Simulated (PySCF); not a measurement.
Molecule: 1,2-difluorobenzene, C6H4F2.

Molfile (atoms numbered from 1):
```
C6H4F2
     RDKit          3D

 12 12  0  0  0  0  0  0  0  0999 V2000
    1.1515    2.1230    0.2848 F   0  0  0  0  0  0  0  0  0  0  0  0
    0.5353    0.9572    0.1323 C   0  0  0  0  0  0  0  0  0  0  0  0
   -0.8463    0.8921    0.0242 C   0  0  0  0  0  0  0  0  0  0  0  0
   -1.4671   -0.3469   -0.1385 C   0  0  0  0  0  0  0  0  0  0  0  0
   -0.7034   -1.5112   -0.1917 C   0  0  0  0  0  0  0  0  0  0  0  0
    0.6859   -1.4430   -0.0822 C   0  0  0  0  0  0  0  0  0  0  0  0
    1.2999   -0.2095    0.0790 C   0  0  0  0  0  0  0  0  0  0  0  0
    2.6200   -0.1186    0.1821 F   0  0  0  0  0  0  0  0  0  0  0  0
   -1.4167    1.8217    0.0685 H   0  0  0  0  0  0  0  0  0  0  0  0
   -2.5542   -0.3975   -0.2242 H   0  0  0  0  0  0  0  0  0  0  0  0
   -1.1868   -2.4817   -0.3191 H   0  0  0  0  0  0  0  0  0  0  0  0
    1.3122   -2.3363   -0.1203 H   0  0  0  0  0  0  0  0  0  0  0  0
  1  2  1  0
  2  3  2  0
  3  4  1  0
  4  5  2  0
  5  6  1  0
  6  7  2  0
  7  8  1  0
  7  2  1  0
  3  9  1  0
  4 10  1  0
  5 11  1  0
  6 12  1  0
M  END
```

Geometry PBE0-D3(BJ)/def2-SVP throughout; GIAO in PySCF 2.14, gas phase, one conformer, non-relativistic; equivalent atoms averaged; functional PBE0.

Question: How do the absolute shieldings σ depend on the basis set? (ppm; last column core-seconds on shared hosts with different chips, so compare them loosely)

Answer: 
```tsv
basis set	functions	F1/F8	C2/C7	C4/C5	C3/C6	H9/H12	H10/H11	core-s
STO-3G	44	335.9	112.2	127.8	130.2	25.90	25.92	4
pcSseg-0	80	312.8	23.6	59.0	63.2	25.65	25.60	6.3
6-31G	80	323.8	50.1	78.7	83.5	25.56	25.43	7.6
6-31G*	120	330.7	48.3	76.5	81.7	25.06	24.94	12
cc-pVDZ	132	328.3	45.2	73.7	79.4	24.34	24.31	13
def2-SVP	132	332.6	42.3	72.3	77.7	24.35	24.42	12
pcSseg-1	156	316.7	25.9	55.3	61.5	24.01	24.09	12
aug-cc-pVDZ	220	327.3	45.4	72.7	79.1	24.09	24.12	28
6-311+G(2d,p)	240	316.6	29.9	59.4	65.7	24.22	24.27	32
def2-TZVP	272	317.5	28.1	58.0	64.5	24.21	24.23	39
cc-pVTZ	296	317.4	29.8	59.4	66.0	24.06	24.07	43
IGLO-III	320	315.3	21.9	52.1	58.6	24.08	24.14	51
```

Question: Which nucleus moves most, in ppm?

Answer: C2/C7 (aromatic carbon bearing fluorine): from 21.9 ppm with IGLO-III to 112.2 ppm with STO-3G. The smallest spread is 1.85 ppm, at H10/H11. Proton shifts span only some 12 ppm, so a few tenths of a ppm matter as much there as several ppm in carbon.

Question: Taking the largest basis, IGLO-III (320 functions), as the yardstick, rank the others by their worst heavy-atom deviation.

Answer: pcSseg-1 4.0 ppm (156 functions), def2-TZVP 6.1 ppm (272 functions), pcSseg-0 6.8 ppm (80 functions), cc-pVTZ 7.8 ppm (296 functions), 6-311+G(2d,p) 7.9 ppm (240 functions), def2-SVP 20.4 ppm (132 functions), cc-pVDZ 23.3 ppm (132 functions), aug-cc-pVDZ 23.5 ppm (220 functions), 6-31G* 26.4 ppm (120 functions), 6-31G 28.2 ppm (80 functions), STO-3G 90.3 ppm (44 functions).

A small basis that lands close on one nucleus may do so by chance; judge by the trend and by all nuclei.
